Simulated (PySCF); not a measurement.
**A small calculation by hand: oscillator strength and radiative lifetime**

Al2(mu-H)2(Cl)4 (Al2Cl4H2), SMILES [Cl][AlH][Cl].[Cl][AlH][Cl] (of the two monomers; the molecule is their bridged dimer), neutral, multiplicity 1.

Geometry: B3LYP-D3(BJ)/def2-SVP. The isomer is the one that the SMILES or the coordinates give; other isomers of the formula were not compared.

TDA-PBE/def2-SVPD in PySCF puts the first singlet state with f over 0.02 at 5.95 eV (vertical), with the transition dipole (0.000, 0.000, 0.601) in atomic units.

**Question.** Find the oscillator strength, the wavelength and the radiative lifetime that this transition would have in vacuum if emission retraced absorption.

**Answer.** 
|μ|² = 0.3612 au, so |μ| = 1.53 D. ΔE = 5.95/27.211 = 0.2187 hartree. f = (2/3) ΔE |μ|² = 0.053 (the program prints 0.053).
λ = 1239.84/5.95 = 208 nm; ν = 47990 cm⁻¹.
Einstein's coefficient A = 0.6670 ν² f s⁻¹ (ν in cm⁻¹) = 8.1e7 s⁻¹, so τ = 1/A = 12 ns. This state is S6; the lower singlets have f = 0.000, 0.005, 0.000, 0.000, 0.000. The figure is the radiative limit of this one transition; relaxation, internal conversion, crossing to triplets and a medium change what is measured.
